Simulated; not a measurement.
A made-up structure of C$_{2}$H$_{2}$BS, doublet:

B1  (0.722, -2.410, 1.270)
C2  (0.277, -1.387, 0.521)
S3  (-0.224, 1.087, -0.418)
C4  (-0.433, -0.515, -0.617)
H5  (-0.803, 1.888, -1.353)
H6  (0.487, 1.607, 0.618)
(Å)

It is relaxed with PBE-D4/def2-SVP and then PBE0-D4/def2-TZVP. Atoms count as bonded within 1.22 times the sum of their covalent radii (H–H: 0.88 Å). The end point is not checked to be a true minimum.

Problem. Does its bonding change? (Judge from chemistry; the calculation decides.)

Solution. Computed: Yes. Formed: none; broken: S3–C4.

Where it ends: The first stage lowers the energy by 2.55 eV in 19 steps. It ends as a complex of C₂B + H₂S:
```
atom    x (Å)    y (Å)    z (Å)
  B1  -0.0213  -3.5161   0.8060
  C2   0.0079  -2.1845   0.4705
  S3   0.2678   2.5914  -0.9506
  C4   0.0386  -0.9538   0.1497
  H5   0.1810   1.3055  -0.5514
  H6  -0.4468   3.0276   0.0970
```

For scale, one of the runs: PBE0-D4/def2-TZVP relaxation, 142 basis functions, launched by `dft run in.yaml --threads 2 --pin off --events-out ev --progress --plain --max-ram 4352MiB`. The run took about 2.2 min on 2 CPU threads of an Arm Neoverse V2 (shared host).
